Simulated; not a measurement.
A nudged elastic band was laid between two geometries of CH$_{7}$AlOSe (11 atoms, charge 0, multiplicity 1).

Method: RKS PBE-D4/def2-SVP.

```
movable images  : 7
climbing image  : yes
spring          : 5.0 eV/Å²
optimiser       : quadratic models (default)
start path      : through a guess of the saddle point
force threshold : 0.03 eV/Å
iteration limit : 60
end points      : relaxed
```

Image 0:

```xyz
11
Properties=species:S:1:pos:R:3
Al -0.192 0.763 0.063
H 1.027 1.723 0.506
C -0.231 -0.194 -1.657
O -1.748 1.029 0.801
H 1.282 -0.769 2.610
Se 0.594 -1.484 1.504
H 0.753 -0.620 -1.949
H -0.529 0.501 -2.472
H -0.974 -1.020 -1.655
H -1.862 1.724 1.468
H 1.880 -1.653 0.780
```

Image 8:

```xyz
11
Properties=species:S:1:pos:R:3
Al -0.523 -0.102 0.369
H 1.433 1.604 0.472
C -0.085 -0.175 -1.530
O -1.676 1.074 0.874
H 1.614 1.019 0.946
Se 0.251 -1.658 1.955
H 0.940 -0.553 -1.721
H -0.176 0.835 -1.980
H -0.793 -0.841 -2.067
H -2.051 1.139 1.765
H 1.066 -2.341 0.917
```

Q: What changes between the two ends?

A: Bonds broken: Al1–H2, H5–Se6. Bonds formed: H2–H5. CH7AlOSe becomes CH5AlOSe + H2.

Q: What energy profile does the band end with?

A: The run converged. The highest image is number 4 of 0 to 8, 0.248 eV above the first end and 0.925 eV above the last; the last end lies 0.677 eV below the first. A vibrational analysis at the climbing image gives one clearly imaginary mode, 531i cm⁻¹: a first-order saddle point. The orbitals stay closed-shell, which can raise the energy where a bond breaks towards radicals; this wasn't checked here.

```tsv
image	path coordinate (Å)	energy (eV)	Al1–H2 (Å)	H5–Se6 (Å)	H2–H5 (Å)
0	0.00	0.000	1.61	1.49	3.27
1	0.56	0.007	1.61	1.49	3.10
2	1.12	0.040	1.62	1.48	2.58
3	1.68	0.135	1.63	1.50	1.93
4	2.24	0.248	1.70	1.68	1.28
5	2.77	-0.196	1.96	2.17	0.86
6	3.30	-0.556	2.29	2.63	0.79
7	3.83	-0.657	2.51	2.96	0.78
8	4.37	-0.677	2.60	3.17	0.77
```

Q: What is the geometry of the highest image?

A: 
```xyz
11
Properties=species:S:1:pos:R:3
Al -0.281 0.476 0.231
H 1.096 1.250 0.862
C -0.136 -0.192 -1.598
O -1.780 1.086 0.827
H 1.209 0.130 1.462
Se 0.679 -1.419 1.824
H 0.887 -0.547 -1.842
H -0.403 0.597 -2.331
H -0.837 -1.040 -1.749
H -1.906 1.622 1.623
H 1.472 -1.962 0.692
```

Q: What are the harmonic wavenumbers there?

A: 531i, 91, 112, 125, 192, 209, 251, 383, 448, 513, 594, 634, 668, 717, 848, 907, 1110, 1163, 1242, 1376, 1379, 1622, 2362, 2967, 3067, 3069, 3837 cm⁻¹.

The run took 5.6 min on 2 threads of Arm Neoverse V2, with other jobs on the host, peak memory 0.15 GiB.
